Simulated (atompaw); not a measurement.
**Pseudopotential generation for Ho: PAW (atompaw), PBEsol, scalar-relativistic.**

* Element: Ho
* Generator: atompaw 4.2.0.5
* Type: PAW
* Functional: PBEsol
* Relativity: scalar-relativistic
* Frozen core: [Kr] 4d10
* Valence charge: 21
* Reference configuration: 4f11 5s2 5p6 5d0 6s1 6p1
* Partial waves: 5s (bound): rc 1.65 bohr; 6s (bound): rc 1.95 bohr; 5p (bound): rc 2.35 bohr; 6p (bound): rc 3.00 bohr; 5d (bound, empty): rc 3.00 bohr; 5d channel at 0.3 Ry: rc 2.40 bohr; 4f (bound): rc 1.40 bohr; 4f channel at 1.45 Ry: rc 1.40 bohr
* Local potential: ultrasoft scheme with l = 4 at 0.5 Ry, radius 2.45 bohr
* Core correction: smooth core density matched at 2.50 bohr
* Augmentation charge: sinc compensation charge, radius 2.25 bohr; PAW radius 3.00 bohr; waves and projectors: custom polynom2 7 10 vanderbiltortho

All-electron outer shells of the reference configuration (PBEsol, scalar-relativistic, ld1.x):

```
shell  level (eV)  outermost node (bohr)  outermost maximum (bohr)
   4p     -304.13                   0.27                      0.51
   4d     -160.50                   0.25                      0.53
   5s      -51.95                   0.61                      1.13
   5p      -27.41                   0.66                      1.29
   4f       -4.66                      –                      0.53
   6s       -4.62                   1.54                      3.35
   5d       -2.10                   0.75                      2.03
   6p       -1.79                   1.88                      4.69
```

Question: Is a potential produced?

Answer: No. atompaw 4.2.0.5 stopped with "atompaw: The overlap operator has at least one negative eigenvalue!": the overlap operator built from these waves and projectors is not positive definite.

The atompaw run behind this lasted 75 s of wall time on one thread (processor not recorded).
